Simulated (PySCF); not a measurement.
A side-by-side comparison of computed properties.

First species: C₆H₁₃OP.
SMILES: `C[C@H]1CC[P@H](=O)CC1`

Second species: Tc(SiMe3)(CO)5, C8H9O5SiTc (singlet state).
Bonds: Tc1–Si2, Tc1–C15, Tc1–C17, Tc1–C19, Tc1–C21, Tc1–C23, Si2–C3, Si2–C4, Si2–C5, C15–O16, C17–O18, C19–O20, C21–O22, C23–O24. Hydrogens: H6, H7, H8 on C3; H9, H10, H11 on C4; H12, H13, H14 on C5.

Levels: B3LYP/def2-SVPD for HOMO energy, LUMO energy, HOMO–LUMO gap and static isotropic polarisability; TDDFT B3LYP/def2-SVPD for lowest singlet excitation; TDA B3LYP/def2-SVPD for lowest triplet excitation (Tamm–Dancoff). Geometries: PBE0-D3(BJ)/def2-SVP. Each species is one conformer at its optimised geometry, gas phase (atoms past krypton carry core potentials, spin–orbit coupling is left out). Electronic properties by PySCF.

(1) Which of the two has the higher S1 energy, and by how much?

(2) Which has the higher HOMO energy?

(3) Which of the two has the higher HOMO–LUMO gap, and by how much?

(4) Which has the higher static isotropic polarisability?

(5) Which of the two has the higher T1 energy, and by how much?

(6) Which has the higher LUMO energy?

## Answers

(1) The first: 6.53 eV against 3.90 eV, a difference of 2.63 eV.

(2) The second: -6.86 eV against -7.24 eV, a difference of 0.38 eV.

(3) The first: 7.33 eV against 4.91 eV, a difference of 2.42 eV.

(4) The second: 178.6 au against 96.0 au, a difference of 82.6 au.

(5) The first: 6.35 eV against 3.81 eV, a difference of 2.54 eV.

(6) The first: 0.09 eV against -1.95 eV, a difference of 2.04 eV.

On the first: S1 lies 0.80 eV below the HOMO–LUMO gap; its leading configuration is HOMO→LUMO, weight 0.92. In wavenumbers S1 is 52600 cm⁻¹ (1 eV = 8065.54 cm⁻¹).

On the second: The vertical singlet–triplet gap S1 − T1 is 0.09 eV (TDDFT singlet less Tamm–Dancoff triplet). In wavenumbers S1 is 31400 cm⁻¹ (1 eV = 8065.54 cm⁻¹). Atoms past krypton carry effective core potentials; spin–orbit coupling is left out.

Timing: of two timed runs behind this (TDDFT B3LYP/def2-SVPD; inputs of 21 to 24 atoms), the shorter took 2.4 min of wall time and the longer 3.5 min, on 1 to 2 threads of Arm Neoverse V2 or Intel Xeon 6975P-C. The hosts were shared, so the times are rough.
